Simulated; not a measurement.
F III, configuration 1s1 2s2 2p4 (not the ground configuration).

Calculated with a radial shooting solver on a logarithmic mesh with Libxc functionals: scalar-relativistic Kohn-Sham, r2SCAN, spin-unpolarised, spherical densities, finite nucleus; meta-GGA in the generalised Kohn-Sham scheme; Fermi nuclear charge, rms radius 2.8976 fm.

Energy parts (hartree):
part                      energy
total                  -71.93699
kinetic                 71.83772
electron-nucleus      -168.58741
Hartree                 31.87749
exchange-correlation    -7.06480

Orbitals (lengths in bohr, moments of r in powers of bohr; <r^-3> diverges for s and p1/2):
| orbital | occ. | eigenvalue (hartree) | <r^4> | <r^-3> |
|---|---|---|---|---|
| 1s | 1 | -28.84350 | 0.003967 | - |
| 2s | 2 | -2.78187 | 1.456 | - |
| 2p | 4 | -2.05665 | 1.520 | 13.65 |

The highest occupied level is 2p at -55.964 eV. Summed over all electrons, <r^2> = 5.153 bohr^2, which gives a Langevin (diamagnetic) susceptibility term of -4.08 x 10^-6 cm^3/mol. The electron density at the nucleus is 266.1 e/bohr^3 (large components only).

The calculation behind this took 0.07 s of wall time on one thread (processor not recorded).
